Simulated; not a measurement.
trans-MnBr2(acac)2 (C10H14Br2MnO4). Total charge 0; quartet. Geometry PBE-D4/def2-SVP; atoms count from 1.

```xyz
31

Mn   -0.001    0.002    0.002
Br    0.855   -0.473   -2.198
Br   -0.860    0.480    2.204
O    -1.614   -0.930   -0.427
C    -2.683   -0.451   -0.950
C    -3.781   -1.462   -1.159
C    -2.861    0.898   -1.313
C    -1.867    1.881   -1.136
C    -2.111    3.311   -1.539
O    -0.707    1.661   -0.634
H    -4.689   -1.012   -1.599
H    -3.409   -2.270   -1.822
H    -4.031   -1.933   -0.187
H    -3.820    1.199   -1.755
H    -3.116    3.461   -1.972
H    -1.340    3.620   -2.274
H    -1.987    3.964   -0.651
O     1.615    0.931    0.429
C     2.685    0.451    0.949
C     3.785    1.459    1.157
C     2.863   -0.900    1.311
C     1.866   -1.880    1.136
C     2.107   -3.311    1.540
O     0.706   -1.658    0.636
H     4.684    1.012    1.617
H     4.052    1.912    0.181
H     3.407    2.281    1.800
H     3.822   -1.202    1.749
H     3.116   -3.465    1.962
H     1.970   -3.967    0.657
H     1.342   -3.611    2.285
```

Single mean-field runs in def2-TZVP are fitted with def2-universal-jkfit. The charge 0 quartet is spin-contaminated (final ⟨S²⟩ up to 3.91, 3.75 for a pure state).

Question: Estimate the Mulliken populations of the heavy atoms from the PBE0/def2-TZVP orbitals of the program.

Answer: 
```tsv
atom	charge (e)	spin (α − β)	d electrons
Mn1	0.36	3.35	5.16
Br2	-0.32	-0.07	–
Br3	-0.32	-0.07	–
O4	-0.28	-0.06	–
C5	0.46	0.00	–
C6	-0.39	-0.01	–
C7	-0.47	0.02	–
C8	0.46	0.00	–
C9	-0.39	-0.01	–
O10	-0.28	-0.06	–
O18	-0.28	-0.06	–
C19	0.46	0.00	–
C20	-0.39	-0.01	–
C21	-0.47	0.02	–
C22	0.46	0.00	–
C23	-0.39	-0.01	–
O24	-0.28	-0.06	–
```
Mulliken values depend strongly on the basis.

Question: Where does the spin sit?

Answer: Summed by element: Mn 3.35, Br -0.14, O -0.22, C 0.02, H 0.00, of 3 unpaired in all. Largest on single atoms: Mn1 3.35, Br2 -0.07, Br3 -0.07.

Question: And the Mayer bond orders between heavy atoms (over 0.3)?

Answer: Mn1–Br2 0.94 (2.41 Å); Mn1–Br3 0.93 (2.41 Å); Mn1–O4 0.69 (1.91 Å); Mn1–O10 0.69 (1.91 Å); Mn1–O18 0.69 (1.91 Å); Mn1–O24 0.69 (1.91 Å); O4–C5 1.35 (1.28 Å); C5–C6 0.97 (1.51 Å); C5–C7 1.38 (1.41 Å); C7–C8 1.38 (1.41 Å); C8–C9 0.97 (1.51 Å); C8–O10 1.35 (1.28 Å); O18–C19 1.35 (1.28 Å); C19–C20 0.97 (1.51 Å); C19–C21 1.38 (1.41 Å); C21–C22 1.38 (1.41 Å); C22–C23 0.97 (1.51 Å); C22–O24 1.35 (1.28 Å).
